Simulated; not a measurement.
The numbers below are computed, except where a source is named.
Species: Bh III. Configuration: [Hg] 5f14 6p5.5 6d4.5 7s1 (fractional occupations, a model configuration). Code: a radial shooting solver on a logarithmic mesh with Libxc functionals. Model: scalar-relativistic Kohn-Sham, PBE, spin-polarised, spherical densities, finite nucleus; open shells are filled with parallel spins first (spin-orbit coupling, left out, can overturn this in heavy ions); Fermi nuclear charge, rms radius 5.97 fm (estimated from 0.836 A^(1/3) + 0.57 fm).

Local quantities along the radius. ELF = 1/(1 + alpha^2) is the electron localisation function; alpha = (tau - tau_W)/tau_unif compares the Pauli kinetic energy density with that of the uniform gas (summed over spins); r v_xc is r times the local exchange-correlation potential of spin up (hartree bohr); -r V(r) is the screened charge that the Kohn-Sham potential of spin up presents (atomic units); s = |grad rho|/(2 (3 pi^2)^(1/3) rho^(4/3)) is the reduced gradient. tau is taken from the large components.

r (bohr)     ELF    alpha   r v_xc  -r V(r)       s
0.0006427  1.000  0.01388  -0.1705    106.5   1.175
0.0007482  1.000  0.01523  -0.1806    106.4   1.091
0.0008711  1.000  0.01684  -0.1921    106.3   1.018
0.001022   1.000  0.01890  -0.2058    106.2  0.9496
0.00119    1.000  0.02132  -0.2205    106.0  0.8940
0.001385   0.999  0.02431  -0.2370    105.9  0.8466
0.001626   0.999  0.02832  -0.2562    105.7  0.8051
0.001893   0.999  0.03323  -0.2761    105.4  0.7734
0.002203   0.998  0.03965  -0.2976    105.2  0.7488
0.002586   0.998  0.04874  -0.3216    104.8  0.7306
0.00301    0.996  0.06062  -0.3454    104.5  0.7203
0.003532   0.994  0.07828  -0.3709    104.1  0.7169
0.004112   0.990   0.1026  -0.3951    103.6  0.7204
0.004787   0.981   0.1384  -0.4185    103.1  0.7302
0.005618   0.963   0.1959  -0.4414    102.4  0.7460
0.00654    0.927   0.2807  -0.4608    101.8  0.7637
0.007614   0.855   0.4112  -0.4773    101.0  0.7786
0.008935   0.723   0.6189  -0.4915    100.0  0.7806
0.0104     0.558   0.8901  -0.5026    99.03  0.7533
0.01211    0.414    1.189  -0.5126    97.89  0.6813
0.01421    0.339    1.395  -0.5273    96.54  0.5564
0.01654    0.351    1.358  -0.5588    95.11  0.4233
0.01926    0.440    1.129  -0.6171    93.52  0.3243
0.0226     0.580   0.8507  -0.6966    91.66  0.2845
0.02631    0.694   0.6644  -0.7712    89.69  0.3003
0.03063    0.749   0.5792  -0.8326    87.51  0.3487
0.03594    0.734   0.6023  -0.8748    84.97  0.4145
0.04185    0.638   0.7540  -0.8905    82.31  0.4675
0.04871    0.477    1.048  -0.8883    79.42  0.4710
0.05717    0.356    1.344  -0.8910    76.12  0.3792
0.06655    0.380    1.276  -0.9493    72.76  0.2498
0.0781     0.532   0.9383   -1.077    69.01  0.1940
0.09092    0.666   0.7085   -1.190    65.22  0.2379
0.1058     0.692   0.6671   -1.246    61.22  0.3291
0.1242     0.573   0.8628   -1.232    56.82  0.4161
0.1446     0.384    1.267   -1.181    52.49  0.3967
0.1683     0.343    1.385   -1.199    48.09  0.2444
0.1975     0.514   0.9720   -1.365    43.50  0.1587
0.23       0.677   0.6912   -1.502    39.16  0.2257
0.2677     0.699   0.6565   -1.528    34.91  0.3590
0.3142     0.552   0.9008   -1.425    30.63  0.5017
0.3658     0.330    1.423   -1.277    26.76  0.5008
0.4258     0.320    1.459   -1.262    23.13  0.2969
0.4997     0.538   0.9268   -1.421    19.61  0.2099
0.5817     0.646   0.7400   -1.508    16.44  0.2861
0.6772     0.609   0.8015   -1.496    13.56  0.3894
0.7947     0.512   0.9761   -1.421    10.95  0.4675
0.9252     0.456    1.092   -1.355    8.922  0.5002
1.077      0.467    1.069   -1.321    7.308  0.5264
1.264      0.504   0.9914   -1.297    5.989  0.5884
1.471      0.515   0.9710   -1.260    5.031  0.6790
1.727      0.501   0.9984   -1.204    4.280  0.7848
2.01       0.492    1.015   -1.139    3.764  0.8967
2.34       0.488    1.025   -1.049    3.380   1.070
2.746      0.451    1.104  -0.8974    3.046   1.408
3.197      0.357    1.342  -0.7179    2.777   1.981
3.722      0.215    1.909  -0.5915    2.611   2.986
4.368      0.081    3.357  -0.5291    2.534   5.012
5.085      0.019    7.112  -0.4289    2.430   9.076
5.919      0.003    19.22  -0.2782    2.278   18.33
6.946      0.000    73.57  -0.1431    2.143   43.79

On this mesh the ELF has minima near r = 0.014, 0.057, 0.17, 0.43, 0.93 bohr, which separate the shells, and maxima near 0.031 (0.75), 0.11 (0.69), 0.27 (0.70), 0.58 (0.65), 1.5 (0.51).

Self-consistent cycle (total energy in hartree, residual of the potential): 1: -41457.49207, 3e+01; 2: -41478.17899, 1e+01; 3: -41479.37037, 2e+00; 4: -41478.18642, 4e-01; 5: -41478.23933, 1e-01; 6: -41478.24349, 2e-02; 7: -41478.24519, 7e-03; 8: -41478.24515, 6e-04; 9: -41478.24517, 4e-05; 10: -41478.24517, 1e-05; 11: -41478.24517, 8e-07; 12: -41478.24517, 4e-07; 13: -41478.24517, 2e-08; 14: -41478.24517, 1e-08.

Time and hardware: the run behind this took 0.38 s on one thread (processor not recorded).
